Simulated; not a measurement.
`C[S][Zn][Br]` + HCl → `C[S][Zn][Cl]` + HBr at 600 K and 1 bar (ligand exchange at a Zn–Br bond).

Computed with an electronic-structure code on PBE0-D4/def2-TZVP structures; ΔE is electronic, products minus reactants. CBS: MP2 limit from def2 TZ/QZ plus the TZ coupled-cluster correction, frozen cores. This one scheme is used for every species. For Br outer-core shells are correlated without core-valence functions, which leaves a few kJ/mol of doubt a bond. Scalar relativity is left out up to krypton. One conformer a species, not always the lowest.

| species | CCSD(T)/CBS energy (Eh) | H − E (kJ/mol) | S (J/(mol·K)) |
| --- | --- | --- | --- |
| `C[S][Zn][Br]` | -4789.42259 | 154.6 | 429.5 |
| HCl | -460.38127 | 35.4 | 207.2 |
| `C[S][Zn][Cl]` | -2675.87800 | 154.9 | 417.6 |
| HBr | -2573.91920 | 33.5 | 219.1 |

H − E and S are ideal-gas, rigid-rotor, harmonic terms from PBE0-D4/def2-TZVP, for one conformer and one mirror image of each species. 1 Eh = 2625.50 kJ/mol, R = 8.31446 J/(mol·K).

Q: By hand: ΔE, ΔH, ΔS and ΔG.

A: ΔE = (-2675.87800) + (-2573.91920) − (-4789.42259) − (-460.38127) = 0.00666 Eh = 17.5 kJ/mol. Δ(H − E) = 154.9 + 33.5 − 154.6 − 35.4 = -1.6, so ΔH = 15.9 kJ/mol. ΔS = 417.6 + 219.1 − 429.5 − 207.2 = 0.0 J/(mol·K). ΔG = 15.9 − 600 × (0.0)/1000 = 15.9 kJ/mol.

Q: By hand: the equilibrium constant, and the temperature at which ΔG would vanish if ΔH and ΔS stayed fixed.

A: log₁₀ K = −ΔG/(RT ln 10) = -1.4. With ΔH or ΔS at zero there is no such temperature.

The number of gas molecules stays the same, so ΔS is small and ΔH decides. A doubt of 5 kJ/mol in ΔE shifts log₁₀ K by 0.4 here. Other conformers and mirror images would add mixing entropy, several J/(mol·K) or more a flexible species. These are equilibria of isolated gas molecules and say nothing of rates. Largest T1 diagnostic: 0.013 (customary marks: 0.02 for closed shells, 0.045 for open ones).

ΔS is within the doubt of such terms, so its sign, and with it that verdict, could turn.

Wall times of runs on species here (2 to 7 atoms): PBE0-D4/def2-TZVP relaxation (4 runs), 0.65 to 27 s each; PBE0-D4/def2-TZVP vibrational analysis (4 runs), 1.5 to 73 s each. They ran on 2 to 4 threads of various AMD EPYC and Intel Xeon processors (where recorded). Some hosts were shared, and the program was a development build.
